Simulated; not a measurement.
WCp(SnMe3)(CO)3 (C₁₁H₁₄O₃SnW). The state is a singlet with charge 0. Geometry PBE-D4/def2-SVP; atoms count from 1.

| atom | x (Å) | y (Å) | z (Å) |
| --- | --- | --- | --- |
| W1 | 0.132 | -1.298 | 0.512 |
| C2 | 1.385 | 0.365 | 1.714 |
| C3 | 2.308 | -0.600 | 1.188 |
| C4 | 2.023 | -1.864 | 1.797 |
| C5 | 0.916 | -1.679 | 2.702 |
| C6 | 0.526 | -0.303 | 2.648 |
| H7 | 1.372 | 1.436 | 1.481 |
| H8 | 3.099 | -0.398 | 0.457 |
| H9 | 2.569 | -2.799 | 1.627 |
| H10 | 0.469 | -2.449 | 3.342 |
| H11 | -0.281 | 0.164 | 3.224 |
| Sn12 | -0.602 | 1.043 | -1.027 |
| C13 | -1.977 | 0.613 | -2.651 |
| C14 | -1.528 | 2.484 | 0.330 |
| C15 | 1.239 | 1.892 | -1.845 |
| H16 | -2.214 | 1.544 | -3.201 |
| H17 | -2.910 | 0.183 | -2.240 |
| H18 | -1.513 | -0.113 | -3.345 |
| H19 | -2.421 | 2.027 | 0.797 |
| H20 | -0.820 | 2.792 | 1.124 |
| H21 | -1.836 | 3.381 | -0.243 |
| H22 | 1.934 | 2.182 | -1.033 |
| H23 | 1.730 | 1.143 | -2.494 |
| H24 | 0.995 | 2.790 | -2.447 |
| C25 | -1.834 | -1.018 | 0.521 |
| O26 | -2.993 | -0.851 | 0.613 |
| C27 | -0.473 | -3.172 | 0.248 |
| O28 | -0.806 | -4.285 | 0.124 |
| C29 | 0.581 | -1.530 | -1.407 |
| O30 | 0.930 | -1.683 | -2.518 |

In the def2 sets Sn, W take a core potential; there is no spin–orbit coupling. Single mean-field runs in def2-TZVP are fitted with def2-universal-jkfit.

(1) Estimate the Mulliken populations of the heavy atoms from the PBE0/def2-TZVP orbitals of the program.

(2) And the Mayer bond orders between heavy atoms (over 0.3)?

## Answers

(1) 
```json
{"atom": "W1", "charge (e)": "0.20", "d electrons": "4.69"}
{"atom": "C2", "charge (e)": "-0.19", "d electrons": "–"}
{"atom": "C3", "charge (e)": "-0.14", "d electrons": "–"}
{"atom": "C4", "charge (e)": "-0.14", "d electrons": "–"}
{"atom": "C5", "charge (e)": "-0.15", "d electrons": "–"}
{"atom": "C6", "charge (e)": "-0.14", "d electrons": "–"}
{"atom": "Sn12", "charge (e)": "0.65", "d electrons": "–"}
{"atom": "C13", "charge (e)": "-0.64", "d electrons": "–"}
{"atom": "C14", "charge (e)": "-0.64", "d electrons": "–"}
{"atom": "C15", "charge (e)": "-0.64", "d electrons": "–"}
{"atom": "C25", "charge (e)": "0.06", "d electrons": "–"}
{"atom": "O26", "charge (e)": "-0.18", "d electrons": "–"}
{"atom": "C27", "charge (e)": "0.11", "d electrons": "–"}
{"atom": "O28", "charge (e)": "-0.15", "d electrons": "–"}
{"atom": "C29", "charge (e)": "0.06", "d electrons": "–"}
{"atom": "O30", "charge (e)": "-0.18", "d electrons": "–"}
```
Mulliken values depend strongly on the basis.

(2) W1–C2 0.33 (2.40 Å); W1–C3 0.41 (2.38 Å); W1–C4 0.41 (2.36 Å); W1–C5 0.41 (2.36 Å); W1–C6 0.40 (2.39 Å); W1–Sn12 0.53 (2.90 Å); W1–C25 1.16 (1.99 Å); W1–C27 1.18 (1.99 Å); W1–C29 1.16 (1.98 Å); C2–C3 1.25 (1.44 Å); C2–C6 1.25 (1.43 Å); C3–C4 1.30 (1.43 Å); C4–C5 1.19 (1.44 Å); C5–C6 1.30 (1.43 Å); Sn12–C13 0.90 (2.17 Å); Sn12–C14 0.86 (2.19 Å); Sn12–C15 0.86 (2.19 Å); C25–O26 2.15 (1.17 Å); C27–O28 2.22 (1.17 Å); C29–O30 2.15 (1.17 Å).
